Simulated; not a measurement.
C₂H₆F₂OSi, SMILES FC(OC)(F)[SiH3].

The structure is a stationary point at B3LYP-D3(BJ)/def2-SVP. This is a generated structure with no PubChem entry under its InChIKey; it may be hypothetical. One conformer was computed; it need not be the lowest.

Two levels are set side by side: PBE/def2-SVPD and PBE0/def2-SVPD. Energy differences of separate SCF runs at the same geometry; the states with an electron removed or added have multiplicity 2 and 2. Differences are taken from unrounded values.

```json
[
 {"quantity": "vertical ionisation energy (eV)", "PBE0": "11.24"},
 {"quantity": "vertical singlet–triplet gap (eV)", "PBE0": "7.91"}
]
```

What does PBE give, and how far is it from PBE0? (The exact figures need the calculation; the answer reports its results.)


```json
[
 {"quantity": "vertical ionisation energy (eV)", "PBE": "10.67", "PBE minus PBE0": "-0.57"},
 {"quantity": "vertical singlet–triplet gap (eV)", "PBE": "7.39", "PBE minus PBE0": "-0.51"}
]
```
